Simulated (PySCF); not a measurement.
**Telling isomers of C9H16O apart by NMR**

- structure optimised with GFN2-xTB
- shielding tensors at PBE0/pcSseg-1 (GIAO)
- run in PySCF 2.14
- one computed conformer, non-relativistic, equivalent nuclei averaged, in vacuum

Scale: ¹H (σ = 31.72 ppm), ¹³C (σ = 186.93 ppm) vs TMS (reference shieldings calculated alike). Where no couplings were computed, multiplicities follow the n + 1 count of equivalent neighbours, and m marks all less simple cases (inequivalent or close neighbours, rings, F or P nearby). Shifts are as computed. Against solution values, carbons near 30 ppm lie about +3 ppm off and those near 130 ppm about +5 ppm. Of 1211 compounds with measured shifts, 218 miss one by over three times the rms of a fit or turn the order of signals round; such compounds aren't used in these exercises. OH and NH positions are gas-phase values without hydrogen bonding to other molecules.

(1) Tabulate the signals of `C[C@@H]1CC2(CC[C@H]1O)CC2`, `O[C@@H]1CC[C@@H]2CCC[C@@H]2C1`, `CCO[C@H]1C[C@H]2C[C@H](C2)C1` and their relative energies.

(2) What is the quickest way to tell C[C@@H]1CC2(CC[C@H]1O)CC2 from O[C@@H]1CC[C@@H]2CCC[C@@H]2C1?

(3) What is the quickest way to tell O[C@@H]1CC[C@@H]2CCC[C@@H]2C1 from CCO[C@H]1C[C@H]2C[C@H](C2)C1?

(4) What is the quickest way to tell C[C@@H]1CC2(CC[C@H]1O)CC2 from CCO[C@H]1C[C@H]2C[C@H](C2)C1?

Results:

(1) 
| SMILES | carbon types | δC | δH | E rel. (kcal/mol) |
| --- | --- | --- | --- | --- |
| C[C@@H]1CC2(CC[C@H]1O)CC2 | 1×C 2×CH 5×CH2 1×CH3 | 79.8, 46.3, 45.3, 40.2, 38.1, 21.2, 20.6, 14.5, 14.2 | 3.01 (m, 1H), 2.12 (m, 1H), 1.90 (m, 1H), 1.56 (m, 1H), 1.16 (m, 3H), 1.15 (m, 1H), 1.03 (m, 1H), 0.82 (m, 1H), 0.77 (m, 1H), 0.32 (m, 1H), 0.31 (m, 1H), 0.24 (m, 1H), 0.23 (m, 1H), -0.46 (br s, 1H) | 16.6 |
| O[C@@H]1CC[C@@H]2CCC[C@@H]2C1 | 3×CH 6×CH2 | 75.3, 42.7, 41.5, 37.9, 35.5, 35.0, 28.6, 28.0, 23.8 | 3.68 (m, 1H), 1.89 (m, 1H), 1.87 (m, 1H), 1.85 (m, 1H), 1.78 (m, 1H), 1.77 (m, 1H), 1.76 (m, 1H), 1.76 (m, 1H), 1.70 (m, 1H), 1.68 (m, 1H), 1.54 (m, 1H), 1.49 (m, 1H), 1.48 (m, 1H), 1.38 (m, 1H), 1.02 (m, 1H), 0.53 (br s, 1H) | 0.0 |
| CCO[C@H]1C[C@H]2C[C@H](C2)C1 | 3×CH 5×CH2 1×CH3 | 74.8, 67.4, 41.6, 38.9, 33.5, 28.4, 18.5 | 3.56 (m, 1H), 3.54 (q, 2H), 2.24 (m, 1H), 2.21 (m, 1H), 2.20 (m, 2H), 2.20 (m, 2H), 1.97 (m, 2H), 1.82 (m, 1H), 1.28 (t, 3H), 0.86 (m, 1H) | 29.9 |

Energies are electronic energies at PBE0/pcSseg-1 on these geometries, without zero-point or thermal terms, each for the one conformer computed, which needn't be the lowest.

(2) Both give the same number of carbon signals, but DEPT or the intensities differ. The first has a three-membered-ring carbon (C) at 21.2 ppm, the second an sp3 CH2 in a ring at 28.0 ppm. Their most deshielded carbons lie at 79.8 and 75.3 ppm. In the proton spectra the most deshielded non-exchanging signals are 3.01 (m, 1H) and 3.68 (m, 1H).

(3) Count the carbon signals: 9 against 7. The first has an sp3 CH in a ring at 42.7 ppm, the second a methyl carbon (CH3) at 18.5 ppm. Their most deshielded carbons lie at 75.3 and 74.8 ppm.

(4) Count the carbon signals: 9 against 7. The first has a three-membered-ring carbon (C) at 21.2 ppm, the second an sp3 CH2 bonded to O at 67.4 ppm. Their most deshielded carbons lie at 79.8 and 74.8 ppm. In the proton spectra the most deshielded non-exchanging signals are 3.01 (m, 1H) and 3.56 (m, 1H).

Run times: 3 timed runs behind this (PBE0/pcSseg-1 NMR shielding; inputs of 26 atoms) needed 56 to 83 s of wall time each, on one thread of AMD EPYC 7R43 or Arm Neoverse V2. The hosts were shared with other jobs.
